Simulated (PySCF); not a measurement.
Computed properties of Zr(Me)4 (C4H12Zr), SMILES [CH3][Zr]([CH3])([CH3])[CH3], multiplicity 1

Zr(Me)4 (C4H12Zr), SMILES [CH3][Zr]([CH3])([CH3])[CH3], multiplicity 1. The structure is a stationary point at PBE0-D3(BJ)/def2-SVP. The spin state was assumed, not searched. The def2 effective core potentials stand for the cores of Zr; spin–orbit coupling is left out. The values are those of a single conformer. All values are computed for the isolated molecule unless a solvent is named; none is compared with measurement here.

**Structure.** The optimised structure has Td symmetry. All 45 harmonic modes at PBE0-D3(BJ)/def2-SVP (PySCF) are real, so it is a minimum. With heavy atoms numbered as in [Zr:1]([CH3:2])([CH3:6])([CH3:10])[CH3:14], the shortest bond between them is Zr1–C2 at 2.215 Å and the longest Zr1–C6 at 2.215 Å.

**Vibrations.** The strongest infrared lines (harmonic, unscaled, degenerate partners summed) lie at 551 cm⁻¹ (367 km/mol, H 43 %, C 38 %, Zr 18 %), 1147 cm⁻¹ (92 km/mol, H 77 %, C 23 %), 3119 cm⁻¹ (47 km/mol, H 91 %, C 9 %). The softest mode is at 35 cm⁻¹ and the zero-point energy is 84.6 kcal/mol.

**Electronic structure.** ωB97X/def2-TZVP (PySCF) places the frontier levels at -9.86 and 1.50 eV, a gap of 11.36 eV, and gives a dipole moment of 0.00 D and a mean polarisability of 97.2 bohr³. PBE/def2-TZVP (PySCF) at the same geometry gives -6.10 and -1.73 eV, so its gap is 6.99 eV narrower. An orbital gap is neither the optical nor the fundamental gap.

**Excitations.** TDA-ωB97X/def2-SVPD (PySCF) has S1 at 5.08 eV (244 nm, f = 0.000, dark); the most intense of the 6 singlets computed lies at 5.33 eV (f = 0.01). Strengths of degenerate partners are summed. T1 (TDA) is at 4.81 eV, 0.27 eV under S1. TDA-PBE/def2-SVPD (PySCF) puts S1 at 4.37 eV. No vertical singlet excitation falls in the visible range (under 3.1 eV).
